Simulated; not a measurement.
Isolated molecules relaxed with PBE0-D4/def2-TZVP; ΔE leaves out vibrations. CBS: MP2 limit from def2 TZ/QZ plus the TZ coupled-cluster correction, frozen cores. This one scheme is used for every species. DFT in def2-TZVPP. B3LYP here is the variant with VWN-RPA as its local correlation; programs differ in this. HSE06 is defined as in plane-wave codes. Open shells (•) are unrestricted, without spin–orbit coupling.

`C[SiH](F)Cl` → `[CH3]`• + `F[SiH]Cl`•  (homolysis of the C–Si bond)

| level | ΔE (kcal/mol) |
| --- | --- |
| HSE06-D4 | 96.4 |
| revPBE | 88.6 |
| B3LYP | 92.0 |
| CAM-B3LYP | 95.1 |
| RPA@PBE/def2-TZVPP | 94.5 |
| HF/def2-SVP | 75.2 |
| SCS-MP2/def2-TZVPP | 100.0 |
| MP2/CBS(def2) | 103.2 |

(1) What does CCSD(T)/CBS give? (An estimate is asked.)

Largest T1 diagnostic among the species: 0.013.

## Answers

(1) Computed: +100.4 kcal/mol. The listed levels differ from it by -4.0, -11.8, -8.4, -5.3, -5.9, -25.2, -0.4, 2.8 kcal/mol.

Leaving LDA and LC-ωPBE aside and taking each functional with its dispersion term where it has one, the values, not all of them listed here, spread over 9.0 kcal/mol, from BLYP-D4 to ωB97M-V. LDA lies +15.9 kcal/mol from PBE without D4, its usual overbinding. At CCSD(T), def2-SVP lies −4.6 kcal/mol from the extrapolated value and def2-TZVPP −2.3 kcal/mol: correlation converges slowly with the basis, and small sets miss more of it in the bonded molecule than in its fragments. From BLYP to BHLYP (50 % exact exchange), in def2-TZVPP and without D4, ΔE moves by +4.1 kcal/mol.

CCSD(T)/CBS has its own doubt, a few kJ/mol and more with outer-core shells, so smaller differences from it don't rank the levels.

Wall times of runs on species here (4 to 8 atoms): HSE06-D4/def2-TZVPP single point, 0.45 s; PBE0-D4/def2-TZVPP single point (3 runs), 0.35 to 2.4 s each; B97M-V/def2-TZVPP single point (3 runs), 1.1 to 8 s each; PBE0-D4/def2-TZVP vibrational analysis (3 runs), 3.1 s to 1.7 min each. They ran on 2 threads of AMD EPYC 7R13 (where recorded). Some hosts were shared, so the times are rough. The program was a development build.
